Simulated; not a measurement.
Reactions of CH₆AlNS, SMILES `NC[S][AlH2]`.

Gas-phase electronic energies from the program, PBE0-D4/def2-TZVP geometries. CBS: MP2 limit from def2 TZ/QZ plus the TZ coupled-cluster correction, frozen cores. This one scheme is used for every species. Functionals use def2-TZVPP. def2 core potentials past Kr. For Sb outer-core shells are correlated without core-valence functions, which leaves a few kJ/mol of doubt a bond. One conformer a species, not always the lowest.

| reaction | PBE0-D4 (kcal/mol) | B97M-V (kcal/mol) | PBE-D4 (kcal/mol) | CCSD(T)/CBS(def2) (kcal/mol) |
| --- | --- | --- | --- | --- |
| `NC[S][AlH2]` + H₂S → `[AlH2][SH]` + `NCS` | -0.9 | -0.9 | -0.5 | -1.0 |
| `NC[S][AlH2]` + `C=C=C=N` → `C=C=C=[N][AlH2]` + `NCS` | 1.1 | -0.5 | 1.3 | 0.7 |
| `NC[S][AlH2]` + `C=N` → `C=[N][AlH2]` + `NCS` | 9.3 | 7.6 | 8.8 | 9.2 |
| `NC[S][AlH2]` + `C1N[SiH2]1` → `[AlH2][N]1C[SiH2]1` + `NCS` | 1.7 | 0.3 | 2.2 | 0.0 |
| `NC[S][AlH2]` + `C#CS` → `C#CSCN` + `[AlH2][SH]` | -9.9 | -10.3 | -10.4 | -9.2 |
| `NC[S][AlH2]` + `[OH][SbH2]` → `NC[O][SbH2]` + `[AlH2][SH]` | -1.9 | -3.1 | -1.6 | -1.4 |

Largest T1 diagnostic: 0.016, for `C=C=C=[N][AlH2]`.

Wall times of runs on species here (3 to 10 atoms): PBE-D4/def2-TZVPP single point (14 runs), 0.2 to 4 s each; PBE0-D4/def2-TZVP vibrational analysis (14 runs), 2.9 s to 3.1 min each. They ran on 2 to 4 threads of various Arm Neoverse and Intel Xeon processors (where recorded). Some hosts were shared with other jobs. The program was a development build.
